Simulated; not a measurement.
The numbers below are computed, except where a source is named.
All-electron atom: Cu III in [Ar] 3d9.

Level of theory: Dirac Kohn-Sham, LDA (Slater exchange, Perdew-Wang correlation), spin-unpolarised, spherical densities, point nucleus; open shells are shared between the two j in proportion to 2j + 1; speed of light set to 205.554 atomic units (1.5 times the physical value, a model run) (a radial shooting solver on a logarithmic mesh with Libxc functionals).

Energy parts (eV):
| part | energy |
|---|---|
| total | -44709.753 |
| kinetic | 45013.062 |
| electron-nucleus | -106747.776 |
| Hartree | 18764.519 |
| exchange-correlation | -1739.558 |

Orbitals (lengths in bohr, moments of r in powers of bohr; r(90%) holds 90 % of the orbital's charge):
| orbital | occ. | eigenvalue (eV) | <r^4> | r(90%) | small-component weight |
|---|---|---|---|---|---|
| 1s1/2 | 2 | -8799.647 | 0.00003537 | 0.0939 | 4.82e-03 |
| 2s1/2 | 2 | -1073.433 | 0.007685 | 0.368 | 9.08e-04 |
| 2p1/2 | 2 | -945.1176 | 0.005526 | 0.338 | 9.04e-04 |
| 2p3/2 | 4 | -936.1579 | 0.005658 | 0.340 | 8.97e-04 |
| 3s1/2 | 2 | -137.6806 | 0.5771 | 1.08 | 2.01e-04 |
| 3p1/2 | 2 | -97.7605 | 0.7629 | 1.15 | 1.81e-04 |
| 3p3/2 | 4 | -96.6184 | 0.7824 | 1.16 | 1.79e-04 |
| 3d3/2 | 3.6 | -30.1801 | 3.164 | 1.60 | 1.22e-04 |
| 3d5/2 | 5.4 | -30.0452 | 3.204 | 1.60 | 1.21e-04 |

The highest occupied level is 3d5/2 at -30.045 eV. The density falls to 0.001 e/bohr^3 at r = 2.92 bohr.

Run on one thread of a shared host, so times are rough (Intel(R) Xeon(R) Platinum 8375C CPU @ 2.90GHz): 0.09 s of CPU time, 0.09 s wall, 16 iterations on 2476 mesh points.
